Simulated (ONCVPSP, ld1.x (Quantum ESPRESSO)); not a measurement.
# Hardness and transferability of assorted potentials

Generated with ld1.x 7.5 (TM, RRKJ, ultrasoft, PAW), atompaw 4.2 or ONCVPSP 4.0.1. The cutoff is in Ry: for ld1.x and atompaw files where the sum of valence levels is converged to 10 mRy in a Bessel basis, for ONCV files where the hardest occupied wave has 1 mHa per electron of residual kinetic energy. The error is the largest all-electron minus pseudo excitation energy over each file’s own test configurations (ionisations up to +4, promotions, holes and added fractions of an electron), all of which were solved. The labels leave out finer settings (local radius, basis sizes, second energies), which also bear on the numbers. Spin-polarised tests are not counted. The rows are a selection from randomly drawn settings: files with unsolved tests, undetermined cutoffs or missed reference levels are left out.

A true bound ghost makes a file unfit for plane-wave use even where its test errors are small: the radial tests pick states by their node count and pass the ghost by.

```tsv
element	potential	cutoff (Ry)	largest error (meV)	bound ghosts
N	ONCV, PBE, scalar-relativistic, rc 1.10/1.45/1.35 (spd), local smoothed, core correction no, reference 2s2 2p2, qcut 7/11.3/7.3, projectors 2/2/2	72	+343	none
F	ONCV, BLYP, scalar-relativistic, rc 0.60/1.55 (sp), local s, core correction yes, reference 2s2 2p5, qcut 11.3/7.6, projectors 0/2	111	+1984	none
Cl	TM, PW91, scalar-relativistic, rc 1.10/1.30/1.40 (spd), local d, core correction yes, reference 3s2 3p3.5	60	+184	none
Zn	TM, PBE, scalar-relativistic, rc 1.55/3.25/1.40 (spd), local s, core correction no, reference 3d10 4s1.75 4p0.25	140	-325	none
Ce	ONCV, LDA (Perdew-Zunger), scalar-relativistic, rc 2.90/2.65/3.50/1.90 (spdf), local f, core correction yes, reference 4f1 5s2 5p6 5d1 6s1, qcut 3.9/6/3.6/8.2, projectors 2/2/1/0	62	-33	p
Np	TM semilocal, PBE, scalar-relativistic, rc 2.65/2.80/3.65/1.65 (spdf), local p, core correction no, reference 5f4 6p6 6d1 7s0.5 7p0	100	+102	p
```

Q: Fill in the row for He: TM, PBE, non-relativistic, rc 0.40/0.30 (sp), local p, core correction no, reference 1s2.

A: cutoff 230 Ry, largest error +1.0 meV, bound ghosts: none.

Q: Fill in the row for Be: ONCV, PBE, scalar-relativistic, rc 2.25/2.45/2.40 (spd), local smoothed, core correction yes, reference 2s2, qcut 2.3/3.1/4.2, projectors 1/1/2.

A: cutoff 13 Ry, largest error -44 meV, bound ghosts: none.

Q: Fill in the row for Os: ONCV, LDA (Perdew-Wang 92), scalar-relativistic, rc 1.40/1.60/1.40/1.50 (spdf), local d, core correction yes, reference 5s2 5p6 5d6 6s2, qcut 7.9/9.4/7/6.4, projectors 2/2/0/1.

A: cutoff 66 Ry, largest error -13 meV, bound ghosts: none.

Timing: 9 timed runs behind this needed 1.4 to 7 s of wall time each (median 3.4 s), on one thread (processor not recorded).
